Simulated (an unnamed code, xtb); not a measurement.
One start, two levels: H8O2Si3 (intended: SMILES O[SiH2][SiH2][SiH2]O), positions of O1 and Si3 exchanged.

```xyz
13

O      0.8685     0.2722     0.2067
Si    -0.5976    -1.0371     1.2649
Si    -0.0224    -1.3856     2.8436
Si     0.0982     0.7160    -1.8411
O     -1.4315     1.4850    -1.7231
H      0.7971    -1.9223     2.6983
H     -1.8900    -0.3419     1.3550
H     -0.7660    -2.2889     0.5118
H      2.1631    -0.4176     0.1086
H      1.0304     1.5288     0.9526
H     -0.0445    -0.5428    -2.5872
H      1.0429     1.5992    -2.5408
H     -1.2483     2.3351    -1.2494
```
Charge 0, spin multiplicity 1.

With GFN2-xTB (xtb) the first stationary point (minimum of the loosely bound pieces) lies 659.0 kcal/mol below the start; it ends as a complex of H4O2Si + H4Si2 (closest contact H10···H13 1.8 Å), SMILES O[SiH2]O.[SiH][SiH3]; point group C1.

Task: What does PBE0/def2-TZVP, restricted as run in the unnamed code give from the same start?

Result: A different structure: the first stationary point (minimum of the loosely bound pieces) lies 390.4 kcal/mol below the start; it ends as a complex of H4O2Si + H4Si2 (closest contact H6···H9 2.0 Å); point group C1.
Bond lengths (Å): O1–Si4 1.638, O1–H9 0.962, Si2–Si3 2.238, Si2–H7 1.488, Si2–H8 1.488, Si2–H10 1.645, Si3–H6 1.533, Si3–H10 1.775, Si4–O5 1.646, Si4–H11 1.482, Si4–H12 1.481, O5–H13 0.959; angles (°): Si4–O1–H9 117.4, Si3–Si2–H7 121.6, Si3–Si2–H8 128.4, Si3–Si2–H10 51.7, H7–Si2–H8 108.4, H7–Si2–H10 102.2, H8–Si2–H10 108.3, Si2–Si3–H6 83.4, Si2–Si3–H10 46.6, H6–Si3–H10 84.0, O1–Si4–O5 113.5, O1–Si4–H11 111.8, O1–Si4–H12 104.4, O5–Si4–H11 103.6 (the first ones only); closest contact between the pieces: H6···H9 1.97. Distances between the pieces and their soft modes are only loosely converged.
PBE0: Another start of this set ends 44.2 kcal/mol lower at this level (the intended structure, SMILES O[SiH2][SiH2][SiH2]O; C1). Bonds are judged by distance (1.2 times the sum of covalent radii, 1.32 for bridging hydrogen, 1.5 where pieces are held stiffly; atoms across a flat four-ring of two O, N, S or halogen bridges, and doubly bridged s-block atoms, are not joined).
